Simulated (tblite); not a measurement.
A tight-binding relaxation on `CS/C=C/B1NCCN1`.

Computed with GFN2-xTB geometry optimisation, gas phase (tblite 0.8.0). Start geometry: from a force field or distance geometry. The input is one job of a driver script: a line of settings, then coordinates in Å.

Command:
```bash
OMP_NUM_THREADS=1 python probes_run.py task.json out
```

Input:
```
{"job": {"kind": "relax", "xc": "GFN2-xTB", "basis": "xTB"}, "charge": 0, "multiplicity": 1}
C      4.137500    -0.438500    -0.625500
S      2.748700    -1.417400    -1.207000
C      1.162500    -0.698700    -0.966900
C      0.865700     0.245500    -0.081200
B     -0.615500     0.768100    -0.005400
N     -1.371300     0.759100     1.330600
C     -2.245500    -0.380400     1.038800
C     -2.897800     0.172500    -0.209000
N     -1.728800     0.454600    -1.017400
H      4.736900    -1.037100     0.113400
H      4.876100    -0.201000    -1.436300
H      3.862500     0.489800    -0.089000
H      0.341200    -1.043900    -1.610900
H      1.646900     0.601400     0.579600
H     -2.026300     1.599900     1.245600
H     -1.562600    -1.188400     0.774200
H     -2.941000    -0.593200     1.859900
H     -3.417700     1.109600     0.112800
H     -3.613600    -0.519800    -0.659300
H     -1.963100     1.328600    -1.559900
```

Output:
```
step      E/eV     max force
  0    -722.74483    2.644
  1    -723.06959    1.241
  2    -723.24609    0.979
  3    -723.37047    1.029
  4    -723.51871    1.021
  5    -723.64730    1.152
  6    -723.76649    1.037
  7    -723.87845    0.831
  8    -723.97721    0.727
  9    -724.05199    0.478
... (141 lines left out)
151    -725.33393    0.033
152    -725.33413    0.035
153    -725.33429    0.034
154    -725.33442    0.027
155    -725.33454    0.029
156    -725.33465    0.023
157    -725.33472    0.017
158    -725.33475    0.016
159    -725.33478    0.011
160    -725.33479    0.008
```

«max force» is the largest atomic force in eV/Å.

Problem. From which step on does the largest force stay under 0.1 eV/Å, and how much energy is left to gain from there?

Solution. From step 81 (0.084 eV/Å), 14.4 meV above the end.

Summary of the converged run: energy lowered by 59.7 kcal/mol over 160 steps; largest atomic force 0.008 eV/Å at the end.

Problem. Give the final coordinates.

Solution. 1.024 Å rms from the input after alignment:
```
atom  x, y, z in Å
C1     3.9977   -0.1233   -0.4681
S2     3.1006   -0.4482   -2.0124
C3     1.4186   -0.3143   -1.5350
C4     0.9188   -0.0458   -0.3322
B5    -0.5961    0.0406   -0.0055
N6    -1.1338    0.1827    1.2881
C7    -2.5799    0.2076    1.2843
C8    -2.9564    0.1315   -0.2111
N9    -1.6870   -0.0014   -0.8929
H10    3.7228   -0.8657    0.2755
H11    5.0534   -0.2065   -0.7053
H12    3.7712    0.8805   -0.1203
H13    0.7889   -0.4943   -2.3925
H14    1.6066    0.1196    0.4880
H15   -0.6751    0.2154    2.1801
H16   -2.9913   -0.6451    1.8414
H17   -2.9629    1.1264    1.7473
H18   -3.4856    1.0390   -0.5327
H19   -3.6097   -0.7268   -0.4153
H20   -1.7060   -0.0611   -1.8941
```

The run took 1.1 s wall on one thread, Arm Neoverse V2 (aarch64), shared host with 192 logical CPUs at a one-minute load of 93.
Labels such as C1 count atoms from 1, the log's own numbers from 0.
